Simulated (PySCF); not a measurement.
C4H9FGe: core ionisation energies

Compound: C₄H₉FGe.
Cartesian coordinates in Å at the PBE0-D3(BJ)/def2-SVP level; atoms count from 1:
```
atom  x, y, z in Å
C1     2.2473    0.3749    0.6355
C2     0.9526    0.0787    0.7738
C3     0.0064   -0.2301   -0.3384
Ge4   -1.2965    1.2581   -0.5511
C5    -0.7279   -1.5363   -0.0963
F6    -1.7750   -1.6816   -0.9771
H7     2.7273    0.3947   -0.3483
H8     2.8710    0.6164    1.4996
H9     0.5204    0.0748    1.7844
H10    0.5569   -0.2870   -1.2924
H11   -2.0807    1.1343   -1.8663
H12   -0.5093    2.5811   -0.5419
H13   -2.2710    1.2350    0.6432
H14   -1.1338   -1.5637    0.9310
H15   -0.0512   -2.3994   -0.2209
```

Computed, not measured: delta-SCF UKS SCAN, pcX-2 on the ionised atom, pcseg-1 elsewhere, spin-free X2C in PySCF. Vertical ΔSCF values, vacuum level as zero.

**Question.** What binding energy does each computed site have?

**Answer.** 
```tsv
atom(s)	environment	level	binding energy (eV)	above the level's lowest (eV)	count
C1	terminal =CH2 carbon	C 1s	290.15	0.00	1
C3	sp3 carbon bound to germanium	C 1s	290.64	+0.49	1
C2	alkene CH carbon	C 1s	290.79	+0.64	1
C5	sp3 C–F carbon	C 1s	293.05	+2.90	1
F6	alkyl fluorine	F 1s	692.36	0.00	1
```

The listed C 1s values span 2.90 eV, from C1 (bonded to C (double bond) and 2 H) to C5 (bonded to F, C and 2 H). The widest gap between neighbouring values is 2.26 eV, between 290.79 and 293.05 eV. Summing the Pauling electronegativity differences to the bonded atoms, each weighted by its formal bond order, gives -0.70 for the lowest site and +0.73 for the highest; no listed site has a larger sum than the highest. The smallest sum, -0.89, belongs to C3, 0.49 eV above the lowest.

**Question.** What is the C 1s shift of C2 against C3?

**Answer.** 290.79 − 290.64 = +0.15 eV, or +14 kJ/mol.

**Question.** Which effective nuclear charge Zeff reproduces each element's mean 1s value in the hydrogen-like formula E = 13.606 eV × Zeff²?

**Answer.** C (Z = 6): mean 291.2 eV, Zeff = 4.63, Z − Zeff = 1.37; F (Z = 9): mean 692.4 eV, Zeff = 7.13, Z − Zeff = 1.87. Means run over the listed sites, weighted by atom count.

No level of germanium is listed. Geometry: PBE0-D3(BJ)/def2-SVP, one conformer, isolated molecule.

The PySCF run behind this (15 atoms in its input) needed 48 s on one thread of Arm Neoverse V2, with a peak memory of 0.66 GiB. The host was shared with other jobs.
